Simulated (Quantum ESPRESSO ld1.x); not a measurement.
Input (ld1.x (Quantum ESPRESSO 7.5)):

```
 &input
    atom='Sm',
    iswitch=1,
    rel=2,
    dft='PBE',
    config='[Xe] 4f7',
    rel_dist='average',
    verbosity='high',
    lsmall=.true.,
    prefix='ld1',
    max_out_wfc=37,
    file_charge='ld1.rho',
 /
```

Command: `OMP_NUM_THREADS=1 ld1.x < ld1.in > ld1.out`

Output (excerpt):

```
     Program LD1 v.7.5 starts

     --------------------------- All-electron run ----------------------------

     dirac relativistic calculation

     atomic number is 62.00
     dft =PBE   lsd =0 sic =0 latt =0  beta=0.20 tr2=1.0E-14
     Exchange-correlation= PBE
                           (   1   4   3   4   0   0   0)
     mesh =2093 r(mesh) = 100.37023 a.u. xmin = -8.00 dx = 0.00800
     1 Ry =  13.60569312 eV, c = 137.03599908

     n l j   nl                  e(Ry)          e(Ha)          e(eV)
     Spin orbit split results
     1 0 0.5 1S 1( 2.00)   -3427.573819418   -1713.786909709 -46634.5175434
     2 0 0.5 2S 1( 2.00)    -559.829838687    -279.914919343  -7616.8729863
     2 1 0.5 2P 1( 2.00)    -530.604807780    -265.302403890  -7219.2461842
     2 1 1.5 2P 1( 4.00)    -486.292046464    -243.146023232  -6616.3403523
     3 0 0.5 3S 1( 2.00)    -122.624605596     -61.312302798  -1668.3927531
     3 1 0.5 3P 1( 2.00)    -110.057285815     -55.028642908  -1497.4056567
     3 1 1.5 3P 1( 4.00)    -101.083085791     -50.541542895  -1375.3054452
     4 0 0.5 4S 1( 2.00)     -24.354937859     -12.177468930   -331.3658105
     4 1 0.5 4P 1( 2.00)     -19.539919207      -9.769959603   -265.8541444
     4 1 1.5 4P 1( 4.00)     -17.575270380      -8.787635190   -239.1237353
     3 2 1.5 3D 1( 4.00)     -79.308195554     -39.654097777  -1079.0429708
     3 2 2.5 3D 1( 6.00)     -77.358958874     -38.679479437  -1052.5222548
     5 0 0.5 5S 1( 2.00)      -3.316658308      -1.658329154    -45.1254351
     5 1 0.5 5P 1( 2.00)      -2.060660395      -1.030330197    -28.0367130
     5 1 1.5 5P 1( 4.00)      -1.816284396      -0.908142198    -24.7118081
     4 2 1.5 4D 1( 4.00)      -9.660659915      -4.830329958   -131.4399742
     4 2 2.5 4D 1( 6.00)      -9.310643871      -4.655321936   -126.6777633
     4 3 2.5 4F 1( 3.00)      -0.266575553      -0.133287776     -3.6269452
     4 3 3.5 4F 1( 4.00)      -0.230901875      -0.115450937     -3.1415800
     Averaged results
     1 0     1S 1( 2.00)   -3427.573819418   -1713.786909709 -46634.5175434
     2 0     2S 1( 2.00)    -559.829838687    -279.914919343  -7616.8729863
     2 1     2P 1( 6.00)    -501.062966903    -250.531483451  -6817.3089630
     3 0     3S 1( 2.00)    -122.624605596     -61.312302798  -1668.3927531
     3 1     3P 1( 6.00)    -104.074485799     -52.037242899  -1416.0055157
     4 0     4S 1( 2.00)     -24.354937859     -12.177468930   -331.3658105
     4 1     4P 1( 6.00)     -18.230153322      -9.115076661   -248.0338717
     3 2     3D 1(10.00)     -78.138653546     -39.069326773  -1063.1305412
     5 0     5S 1( 2.00)      -3.316658308      -1.658329154    -45.1254351
     5 1     5P 1( 6.00)      -1.897743062      -0.948871531    -25.8201097
     4 2     4D 1(10.00)      -9.450650289      -4.725325144   -128.5826476
     4 3     4F 1( 7.00)      -0.246190594      -0.123095297     -3.3495937

     final scf error:  1.6E-15 reached in  32 iterations

     Etot =  -20868.423841 Ry,  -10434.211920 Ha, -283929.370736 eV

     Ekin =   22629.983242 Ry,   11314.991621 Ha,  307896.607372 eV
     Encl =  -51134.262169 Ry,  -25567.131084 Ha, -695717.079140 eV
     Eh   =    8108.934853 Ry,    4054.467426 Ha,  110327.679160 eV
     Exc  =    -473.079767 Ry,    -236.539883 Ha,   -6436.578127 eV
```

Run on one thread of a shared host, so times are rough (Intel(R) Xeon(R) Processor @ 2.60GHz): 0.65 s of CPU time, 1.4 s wall, 32 iterations on 2093 mesh points.
